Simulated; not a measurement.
The numbers below are computed, except where a source is named.
The ruthenium ion Ru3+, 41 electrons, occupied as [Kr] 4d5. Code: a radial shooting solver on a logarithmic mesh with Libxc functionals. Model: Dirac Kohn-Sham, LDA (Slater exchange, Perdew-Wang correlation), spin-unpolarised, spherical densities, finite nucleus; open shells are shared between the two j in proportion to 2j + 1; Fermi nuclear charge, rms radius 4.4809 fm.

Normalised radial functions P(r) = r R(r) (large component), r in bohr:

```
   r/bohr * 3d5/2, o 5p1/2 (the largest magnitude, 1.59, reaches the edge; | marks zero, & curves that meet)
 0.005494                             &
 0.008395                             &
  0.01293                             &
  0.01976                             *o
  0.03044                             |&
  0.04651                             | &
  0.07107                             | o  *
   0.1095                             | o        *
   0.1673                            o|                   *
   0.2577                         o   |                          *
   0.3937                           o |                         *
   0.6064                             |   o          *
   0.9267                             |    *o
    1.416                           o |*
    2.181                  o          *
    3.333                   o         *
    5.134                          o  *
    7.845                             &
```

3d5/2: eigenvalue -307.12 eV, 0 radial nodes, <r> = 0.386 bohr, 90 % of the charge inside 0.614 bohr. 5p1/2 (empty): eigenvalue -22.488 eV, 3 radial nodes at r = 0.147, 0.466, 1.31 bohr, <r> = 2.86 bohr, 90 % of the charge inside 4.11 bohr.

The run behind this took 0.15 s on one thread (processor not recorded).
